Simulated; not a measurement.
Calculated with an electronic-structure code (gas phase, PBE0-D4/def2-TZVP geometries, no zero-point term in ΔE). CCSD(T)/CBS adds triple-zeta CCSD(T) − MP2 to the extrapolated MP2 energy (def2 sets, frozen cores). Functionals use def2-TZVPP. B3LYP here is the variant with VWN-RPA as its local correlation; programs differ in this. Elements past krypton have def2 core potentials. For Sn outer-core shells are correlated without core-valence functions, which leaves a few kJ/mol of doubt a bond. Each species was taken in one conformer, which may not be the lowest.

Consider the formal exchange of groups at the Sn–C bond: `N=C[CH2][SnH3]` + `FCC(F)Cl` → `FC[CH](F)[SnH3]` + `N=CCCl`.

| level | ΔE (kJ/mol) |
| --- | --- |
| B3LYP-D4 | 33.5 |
| B3LYP | 33.4 |

What does CCSD(T)/CBS give? (Best estimate.)

The program gave: +35.1 kJ/mol. The listed levels differ from it by -1.6, -1.7 kJ/mol.

Largest T1 diagnostic among the species: 0.013.

CCSD(T)/CBS has its own doubt, a few kJ/mol and more with outer-core shells, so smaller differences from it don't rank the levels.

Wall-clock times of runs on species here (8 to 11 atoms): PBE0-D4/def2-TZVPP single point (4 runs), 2.6 to 3.5 s each; CCSD(T)/def2-TZVPP single point (4 runs), 54 s to 5.4 min each. They ran on 2 to 4 threads of Arm Neoverse V1 (where recorded). Some hosts were shared, so the times are rough. The program was a development build.
